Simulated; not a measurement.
Gas-phase electronic energies from the program, PBE0-D4/def2-TZVP geometries. CCSD(T)/CBS is the MP2 limit (def2-TZVPP, def2-QZVPP) plus CCSD(T) − MP2 in def2-TZVPP, frozen cores. This one scheme is used for every species. DFT in def2-TZVPP. Each species was taken in one conformer, which may not be the lowest.

`C[CH](C)[Al]([OH])[OH]` → `[OH][AlH][OH]` + `C=CC`  (β-hydride elimination)

Problem. Is it downhill or uphill in electronic energy at CCSD(T)/CBS, and by how much? (Best estimate.)

Solution. Computed: Uphill: ΔE = +112.6 kJ/mol.

Problem. What do these levels give: r2SCAN-D4, CAM-B3LYP-D4, PBE-QIDH, MP2/def2-SVP, CCSD(T)/def2-SVP, CCSD/CBS(def2)? (Estimate.)

Solution. Computed: r2SCAN-D4 119.6, CAM-B3LYP-D4 111.2, PBE-QIDH 127.5, MP2/def2-SVP 126.1, CCSD(T)/def2-SVP 114.0, CCSD/CBS(def2) 110.4 kJ/mol.

Largest T1 diagnostic among the species: 0.012.

From BLYP to BHLYP (50 % exact exchange), in def2-TZVPP and without D4, ΔE moves by +23.6 kJ/mol. Leaving LDA and LC-ωPBE aside and taking each functional with its dispersion term where it has one, the values, not all of them listed here, spread over 31.9 kJ/mol, from BLYP-D4 to PBE0-D4. LDA lies +37.4 kJ/mol from PBE without D4. In def2-TZVPP, CCSD(T) changes the Hartree–Fock value by +36.5 kJ/mol (the triples alone add +2.2 kJ/mol) and MP2 changes it by +47.0 kJ/mol.

Wall-clock times of runs on species here (6 to 15 atoms): BLYP-D4/def2-TZVPP single point (3 runs), 0.4 to 2.4 s each; B3LYP-D4/def2-TZVPP single point (3 runs), 0.6 to 6.5 s each; CCSD(T)/def2-TZVPP single point (3 runs), 2.7 s to 4.9 min each; PBE0-D4/def2-TZVP vibrational analysis (3 runs), 11 s to 3.4 min each. They ran on 2 to 4 threads of Intel Xeon 6975P-C (where recorded). Some hosts were shared, and the program was a development build.
